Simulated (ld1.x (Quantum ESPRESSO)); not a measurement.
# BP86 TM dataset for protactinium, non-relativistic all-electron reference.

ld1.x (Quantum ESPRESSO) 7.5 input, shortened:

```
&input
   title='Pa', zed=91., rel=0, dft='BP', iswitch=3,
   config='[Rn] 5f1.5 6d1.5 7s2 7p0'
 /
 &inputp
   pseudotype=2, tm=.true., lloc=-2, rcloc=2.40,
   nlcc=.false.
 /
4
6S  1  0   2.00   0.00  2.80  2.80  0.0
6P  2  1   6.00   0.00  1.85  1.85  0.0
6D  3  2   1.50   0.00  3.00  3.00  0.0
5F  4  3   1.50   0.00  1.80  1.80  0.0
 &test
   configts(1)='5f1.5 6s2 6p6 6d1.5 7s2 7p0'
 /
```

Occupied shells without a wave of their own: 7s. They enter only through the test configuration that unscreens the potential.

What the tests gave:

```json
{
  "Cutoffs needed": "80 Ry and 100 Ry (the cutoffs (Ry, on a coarse ladder) from which the occupation-weighted sum of valence levels, in a spherical-Bessel basis at the reference potential, stays within 10 and 1 mRy of its value at 400 Ry)",
  "Ghost test": "ghost state, extra bound levels that the all-electron valence spectrum of the same l lacks: p at -1467.4 eV; a true bound ghost makes a file unfit for plane-wave use (spherical-Bessel basis up to 400 Ry, 20 bohr box)",
  "Largest excitation error": "+99 meV (all-electron minus pseudo) for 5f2 6s2 6p6 6d1 7s0 7p0, out of 7 test configurations"
}
```

Generation and tests took about 3.8 s on one core of a shared server CPU.
